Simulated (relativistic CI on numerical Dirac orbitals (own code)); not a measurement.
Line list: Forbidden lines, Es95+

Calculated at this level of theory: Dirac-Coulomb-Breit CI, separate exchange-only KLI orbitals for each configuration, QED by a radiative potential, unscaled Slater integrals (own radial code, finite nucleus).

Configuration list (outside the closed core 1s2): 2s2, 2s 2p, 2p2, 2p 3s, 2p 3p, 2s 3s, 2s 3p, 2s 3d, 2s 4s, 2s 4p, 2s 4d, 2s 4f, 3s2, 3s 3p, 3p2. Levels of other configurations are missing.

```tsv
λ vac (Å)	Lower	Upper	Type	A (s⁻¹)	E lower (Ry)	E upper (Ry)
0.4049	2s 2p 3P°_1 [3]	2s 4f 3F°_3 [45]	E2	3.36e+13	24.98	2275.43
0.4076	2s 2p 3P°_1 [3]	2s 4p 3P°_2 [39]	E2	3.91e+12	24.98	2260.41
0.5001	2s 2p 3P°_2 [5]	2s 4f 3F°_4 [47]	E2	4.35e+13	459.55	2281.55
0.5029	2s 2p 1P°_1 [6]	2s 4f 1F°_3 [48]	E2	3.68e+13	469.65	2281.72
0.5160	2s 2p 3P°_0 [2]	2s 3p 3P°_2 [19]	E2	4.51e+12	21.94	1788.12
0.5168	2s 2p 3P°_1 [3]	2s 3p 3P°_2 [19]	E2	6.89e+12	24.98	1788.12
0.6859	2s 2p 3P°_2 [5]	2s 3p 3P°_2 [19]	E2	6.64e+12	459.55	1788.12
0.6912	2s 2p 1P°_1 [6]	2s 3p 3P°_2 [19]	E2	2.72e+12	469.65	1788.12
0.7602	2s 2p 3P°_2 [5]	2s 3p 3P°_0 [14]	E2	1.74e+13	459.55	1658.23
0.7667	2s 2p 1P°_1 [6]	2s 3p 3P°_0 [14]	M1	1.46e+12	469.65	1658.23
2.0969	2s 2p 3P°_1 [3]	2s 2p 3P°_2 [5]	M1	8.63e+11	24.98	459.55
```

Terms are leading LS components. Brackets give the number of a level in order of energy, since labels repeat. The list gives strong lines, with weight on those to low levels, among the lowest 48 of 58 levels, so that lines to higher ones, which can be the strongest, are missing. Levels whose partners in the same complex of configurations lie outside the list can be far off, and so can their lines. Rates are taken at the computed energies, electric ones in the length gauge.

At this charge energies of transitions that change n are usually good to better than 1 %, and those within a shell (Δn = 0) to a few per cent.

LS names give the leading component of a level, which can be under half, so a name can repeat, a term be missing and a line seem to break the LS rules.

Time and hardware: the calculation behind this took 0.94 s (wall time) on one thread (processor not recorded).
